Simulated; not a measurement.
CH5FSiZn can be A, `FC[SiH2][ZnH]`, or B, `F[CH]([SiH3])[ZnH]`.

Isolated molecules relaxed with PBE0-D4/def2-TZVP; ΔE leaves out vibrations. CCSD(T)/CBS is the MP2 limit (def2-TZVPP, def2-QZVPP) plus CCSD(T) − MP2 in def2-TZVPP, frozen cores. Functionals use def2-TZVPP. B3LYP here is the variant with VWN-RPA as its local correlation; programs differ in this. Scalar relativity is left out up to krypton. Each species was taken in one conformer, which may not be the lowest.

Question: Which isomer does CCSD(T)/CBS put lower? Give the gap. (Estimate.)

Answer: The calculation gave: A, by 10.3 kcal/mol.

Question: Give E(B) − E(A) in kcal/mol with r2SCAN-D4, B2PLYP, HF/def2-TZVPP, CCSD(T)/def2-SVP, PBE0-D4, B3LYP, BLYP-D4. (Best estimate.)

Answer: the program gave: r2SCAN-D4 10.6, B2PLYP 10.4, HF/def2-TZVPP 12.6, CCSD(T)/def2-SVP 10.8, PBE0-D4 12.3, B3LYP 11.2, BLYP-D4 9.9. None reverses the order clearly.

Question: Does the order hold for the free energy at 298.15 K (harmonic terms from PBE0-D4)? (Estimate.)

Answer: Computed: Yes: G(B) − G(A) = +8.6 kcal/mol, for one conformer each. Modes under 60 cm⁻¹, often nearly free rotors, make the harmonic entropy too high.

Largest T1 diagnostic: 0.015.

Leaving LDA and LC-ωPBE aside and taking each functional with its dispersion term where it has one, the values spread over 2.4 kcal/mol, from BLYP-D4 to PBE0-D4. LDA lies −1.1 kcal/mol from PBE without D4. From BLYP to BHLYP (50 % exact exchange), in def2-TZVPP and without D4, E(B) − E(A) moves by +1.2 kcal/mol.

Wall-clock times of runs on species here (9 atoms): BLYP-D4/def2-TZVPP single point (2 runs), 1.8 to 2.6 s each; LC-wPBE/def2-TZVPP single point (2 runs), 2.1 to 4.5 s each; r2SCAN-D4/def2-TZVPP single point (2 runs), 3.9 to 4.1 s each; PBE0-D4/def2-TZVP vibrational analysis (2 runs), 88 s to 2.2 min each. They ran on 4 threads of Arm Neoverse V2 (where recorded). Some hosts were shared, so the times are rough. The program was a development build.
